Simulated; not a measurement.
Problem. These are the eigenvalues of the occupied orbitals of an atom or ion with whole-number occupations (eV). All-electron calculation, scalar-relativistic Kohn-Sham, LDA (Slater exchange, Perdew-Wang correlation), spin-polarised, spherical densities, finite nucleus; Fermi nuclear charge, rms radius of each element as measured or else 0.836 A^(1/3) + 0.57 fm. Program: a radial shooting solver on a logarithmic mesh with Libxc functionals.

| orbital | eigenvalue |
|---|---|
| 1s up | -139026.5 |
| 1s down | -139026.5 |
| 2s up | -26871.07 |
| 2s down | -26870.74 |
| 2p up | -21739.53 |
| 2p down | -21739.22 |
| 3s up | -7045.665 |
| 3s down | -7044.420 |
| 3p up | -5644.923 |
| 3p down | -5643.620 |
| 3d up | -4561.166 |
| 3d down | -4560.014 |
| 4s up | -1970.777 |
| 4s down | -1969.719 |
| 4p up | -1514.189 |
| 4p down | -1513.184 |
| 4d up | -1101.735 |
| 4d down | -1100.611 |
| 4f up | -681.9918 |
| 4f down | -680.5446 |
| 5s up | -557.5742 |
| 5s down | -553.2337 |
| 5p up | -409.7877 |
| 5p down | -404.6699 |
| 5d up | -266.6235 |
| 5d down | -261.1270 |
| 6s up | -176.4884 |
| 6s down | -172.6752 |
| 6p up | -133.6331 |
| 5f up | -131.1319 |
| 6p down | -130.9215 |

Which element is it, and in what charge state? The configuration may be excited. Open shells, if any, are filled with parallel spins first.

Solution. Z = 99, einsteinium, charge +8: Es8+ in [Xe] 4f14 5d9 5f6 6s2 6p6. The list shows which subshells hold electrons but not how many an open one holds; the 1s level, -5109.1 hartree, gives Z - s = 101.1 by -(Z - s)^2/2, which with screening and relativity narrows Z to a few neighbours, and the depths of the outer levels then fix element, charge and occupations together.

Time and hardware: the calculation behind this needed 0.24 s of wall time on one thread (processor not recorded).
